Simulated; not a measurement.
Results of a calculation; reference values are marked as such.
Isoelectronic series with 83 electrons, all held in the configuration [Hg] 6p3, which need not be the ground one along the series. Code: a radial shooting solver on a logarithmic mesh with Libxc functionals. Model: scalar-relativistic Kohn-Sham, r2SCAN, spin-unpolarised, spherical densities, finite nucleus; meta-GGA in the generalised Kohn-Sham scheme; Fermi nuclear charge, rms radius of each element as measured or else 0.836 A^(1/3) + 0.57 fm. Total energies (hartree) and mean radii <r> (bohr):

ion	E (hartree)	6p	6s	5d	5p
Bi	-21526.8014	3.028	2.192	1.233	0.9496
Rn3+	-23547.9054	2.154	1.785	1.069	0.8710
Ac6+	-25686.8231	1.779	1.533	0.9517	0.8036
U9+	-27946.3634	1.543	1.354	0.8619	0.7456
Am12+	-30332.5034	1.374	1.218	0.7901	0.6953
Cf15+	-32851.1382	1.243	1.108	0.7307	0.6513
Md18+	-35507.1966	1.138	1.018	0.6805	0.6125
Rf21+	-38308.4731	1.052	0.9407	0.6373	0.5780
Bh24+	-41264.2264	0.9783	0.8743	0.5996	0.5471
Ds27+	-44382.5132	0.9151	0.8160	0.5664	0.5191

Timing: 10 timed runs behind this took 0.12 to 0.2 s of wall time each (median 0.14 s), on one thread (processor not recorded).
